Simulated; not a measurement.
## Molecular dynamics of C2H9BO

input.yaml

```yaml
crystal:
  periodic: [false, false, false]
  atoms:
    - { symbol: B, position_ang: [-0.002783, 0.342399, -0.004278] }
    - { symbol: O, position_ang: [0.112952, -0.167727, 1.527798] }
    - { symbol: H, position_ang: [-0.760726, -0.490261, 1.807289] }
    - { symbol: C, position_ang: [1.382338, 0.158052, -0.747478] }
    - { symbol: H, position_ang: [1.533086, -0.904396, -0.985801] }
    - { symbol: H, position_ang: [1.412883, 0.708838, -1.696126] }
    - { symbol: H, position_ang: [2.239829, 0.480084, -0.145292] }
    - { symbol: C, position_ang: [-1.385743, -0.052438, -0.679928] }
    - { symbol: H, position_ang: [-2.267454, 0.163518, -0.060311] }
    - { symbol: H, position_ang: [-1.530248, 0.469451, -1.63406] }
    - { symbol: H, position_ang: [-1.398149, -1.128886, -0.904755] }
    - { symbol: H, position_ang: [-0.094127, 1.649788, 0.414099] }
    - { symbol: H, position_ang: [-0.030159, 1.052276, 1.242942] }
basis:
  gaussian: { orbitals: "6-31G*" }
hamiltonian:
  xc: b3lyp
  dispersion: d4
md:
  timestep: 0.5
  n_steps: 200
  ensemble: nve
  temperature: 300.0
  initial_velocities: maxwell_boltzmann
  seed: 2655
```

Command:

```bash
$ dft run input.yaml --threads 1 --pin off --max-ram 2048MiB --backend cpu --events-out ev --progress --plain --runs-dir out
```

It starts at the highest image of a converged band. Of that band: The profile has 2 maxima (images 6, 9) with wells between them (image 7): this band takes more than one step, which may be the mechanism or a detour left from its start path. Neighbouring images differ by up to 1.5 eV, so the band resolves the path poorly. A vibrational analysis at the climbing image gives one clearly imaginary mode, 1383i cm⁻¹: a first-order saddle point.

Output, in part (step lines, the closing report, with atoms numbered from 0):

```
md step     0: t =     0.00 fs  T =   300.0 K  F+E_penalty+E_count = -4943.73389376 eV  E_kin = 0.426558 eV  conserved = -4943.30733576 eV  (24 SCF iters)
[... lines left out ...]
Total energy: -4943.98028842 eV, -181.6879244491 hartree
Atom 0 at     0.006715     0.785388    -0.988837 Å, force    -0.750148    -0.820013    -0.474329 eV/Å
Atom 1 at     0.003265    -0.537723     2.428906 Å, force    -1.013455     1.485521    -1.226086 eV/Å
Atom 2 at    -1.000388    -0.481514     2.469175 Å, force     1.586692    -0.022462    -0.136717 eV/Å
Atom 3 at     1.498778     0.231999    -0.966765 Å, force     0.238476     1.080004     0.391139 eV/Å
Atom 4 at     1.763433    -0.668720    -0.419794 Å, force    -0.419505    -0.284134     0.380239 eV/Å
Atom 5 at     1.896129     0.039575    -1.975387 Å, force    -0.262341     0.299527    -0.195194 eV/Å
Atom 6 at     2.131083     1.066010    -0.564663 Å, force    -0.135572    -0.547620    -0.296790 eV/Å
Atom 7 at    -1.398904    -0.009101    -0.756926 Å, force     0.966558     0.867781    -0.442479 eV/Å
Atom 8 at    -1.976113     0.628001    -0.088228 Å, force    -0.463447     0.192506     0.118006 eV/Å
Atom 9 at    -1.947084    -0.012376    -1.723245 Å, force     0.143529     0.147686     0.276788 eV/Å
Atom 10 at    -1.437679    -1.015312    -0.361127 Å, force     0.435067    -0.414786     0.126615 eV/Å
Atom 11 at    -0.166728     1.962996    -1.293037 Å, force     0.232064    -0.509339     0.167419 eV/Å
Atom 12 at     0.250740     0.206104     1.780942 Å, force    -0.557919    -1.474673     1.311389 eV/Å
Dipole moment:    -0.212567     0.176044    -0.227888 e Å
```

The steps, from the saved trajectory:

| time (fs) | T (K) | potential energy less start (eV) | conserved less start (meV/atom) |
| --- | --- | --- | --- |
| 0 | 300 | 0.000 | 0.00 |
| 3 | 154 | 0.210 | 0.17 |
| 6 | 112 | 0.269 | 0.12 |
| 9 | 213 | 0.125 | 0.15 |
| 12 | 468 | -0.238 | 0.03 |
| 15 | 563 | -0.373 | 0.15 |
| 18 | 614 | -0.446 | 0.09 |
| 21 | 716 | -0.592 | 0.00 |
| 24 | 649 | -0.493 | 0.22 |
| 27 | 571 | -0.384 | 0.05 |
| 30 | 553 | -0.359 | 0.10 |
| 33 | 604 | -0.430 | 0.15 |
| 36 | 572 | -0.386 | 0.07 |
| 39 | 546 | -0.349 | 0.08 |
| 42 | 594 | -0.416 | 0.18 |
| 45 | 640 | -0.484 | 0.02 |
| 48 | 537 | -0.337 | 0.06 |
| 51 | 423 | -0.171 | 0.22 |
| 54 | 498 | -0.281 | 0.02 |
| 57 | 504 | -0.289 | 0.09 |
| 60 | 493 | -0.272 | 0.14 |
| 63 | 466 | -0.235 | 0.07 |
| 66 | 500 | -0.284 | 0.06 |
| 69 | 481 | -0.255 | 0.18 |
| 72 | 499 | -0.283 | 0.03 |
| 75 | 511 | -0.298 | 0.08 |
| 78 | 515 | -0.303 | 0.16 |
| 81 | 489 | -0.268 | 0.01 |
| 84 | 394 | -0.132 | 0.12 |
| 87 | 430 | -0.182 | 0.16 |
| 90 | 492 | -0.273 | 0.02 |
| 93 | 468 | -0.238 | 0.07 |
| 96 | 423 | -0.172 | 0.20 |
| 99 | 514 | -0.305 | -0.01 |

All steps were run. The conserved energy stayed within 0.23 meV per atom of its start (net change 0.11 meV per atom), so the integration is sound. The kinetic energy rose, since the run started high on the potential surface and went downhill. It ends in pieces (C2H7B + H2O), so much of that is their flight and rotation, not heat. A run of 0.1 ps of so small a system gives no equilibrium averages. The orbitals stay closed-shell, which can raise the energy where a bond breaks towards radicals; this wasn't checked here.

Between its relaxed ends the band would form B1–H12, O2–H13 and break H12–H13. These pairs go: B1–H12 1.38 → 1.23 Å, O2–H13 1.26 → 1.02 Å, H12–H13 1.02 → 3.57 Å. In the last frame they stand as after the step (other bonds may differ from the relaxed reactants and products). Also parted: B1–O2 1.62 → 3.66 Å, B1–H13 1.44 → 2.84 Å. It ends as C2H7B + H2O. Pairs count as bonded within 1.25 times the sum of covalent radii (0.12 Å more for H–H).

Last frame:

```xyz
13
Properties=species:S:1:pos:R:3
B 0.007 0.785 -0.989
O 0.003 -0.538 2.429
H -1.000 -0.481 2.469
C 1.499 0.232 -0.967
H 1.763 -0.669 -0.420
H 1.896 0.040 -1.975
H 2.131 1.066 -0.565
C -1.399 -0.009 -0.757
H -1.976 0.628 -0.088
H -1.947 -0.012 -1.723
H -1.438 -1.015 -0.361
H -0.167 1.963 -1.293
H 0.251 0.206 1.781
```

The run took 11 min on 1 thread of Arm Neoverse V1, on a shared host, peak memory 0.15 GiB.
